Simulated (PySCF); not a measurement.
# Telling isomers of C₇H₈P₂ apart by NMR

Relativity neglected, single conformer, fast rotation and ring inversion assumed for equivalent nuclei, no solvent model. Shielding tensors at PBE0/pcSseg-1 (GIAO); geometry from GFN2-xTB; PySCF 2.14.

Referencing at the same level of theory: 1H (σref 31.72), 13C (σref 186.93) against TMS. Splittings of carbon signals by F and P are missing where no couplings were computed. Where no couplings were computed, multiplicities follow the n + 1 count of equivalent neighbours, and m marks all less simple cases (inequivalent or close neighbours, rings, F or P nearby). Shifts are as computed. Against solution values, carbons near 30 ppm lie about +3 ppm off and those near 130 ppm about +5 ppm. Of 1211 compounds with measured shifts, 218 miss one by over three times the rms of a fit or turn the order of signals round; such compounds aren't used in these exercises.

(1) Tabulate the signals of `[H]/P=P/Cc1ccccc1`, `C=Cc1ccpc(C)p1` and their relative energies.

(2) What is the quickest way to tell [H]/P=P/Cc1ccccc1 from C=Cc1ccpc(C)p1?

Answers

(1) 
```json
{"SMILES": "[H]/P=P/Cc1ccccc1", "carbon types": "1×C 5×CH 1×CH2", "δC": "143.9, 135.0, 134.3, 132.0, 52.4", "δH": "9.75 (m, 1H), 7.84 (m, 2H), 7.59 (m, 2H), 7.45 (m, 1H), 4.66 (m, 2H)", "E rel. (kcal/mol)": "0.0"}
{"SMILES": "C=Cc1ccpc(C)p1", "carbon types": "2×C 3×CH 1×CH2 1×CH3", "δC": "220.8, 174.3, 162.9, 147.7, 130.2, 117.6, 30.9", "δH": "9.28 (m, 1H), 8.75 (m, 1H), 7.45 (m, 1H), 6.54 (m, 1H), 5.74 (m, 1H), 3.36 (m, 3H)", "E rel. (kcal/mol)": "18.1"}
```

Energies are electronic energies at PBE0/pcSseg-1 on these geometries, without zero-point or thermal terms, each for the one conformer computed, which needn't be the lowest.

(2) Count the carbon signals: 5 against 7. The first has an sp3 CH2 bonded to P, on an aromatic ring at 52.4 ppm, the second a substituted aromatic carbon (C) at 220.8 ppm. Their most deshielded carbons lie at 143.9 and 220.8 ppm. In the proton spectra the most deshielded non-exchanging signals are 9.75 (m, 1H) and 9.28 (m, 1H).

Two timed runs behind this (PBE0/pcSseg-1 NMR shielding; inputs of 17 atoms) took 46 s of wall time each, on one thread of Arm Neoverse V2 (where recorded). Some hosts were shared, so the times are rough.
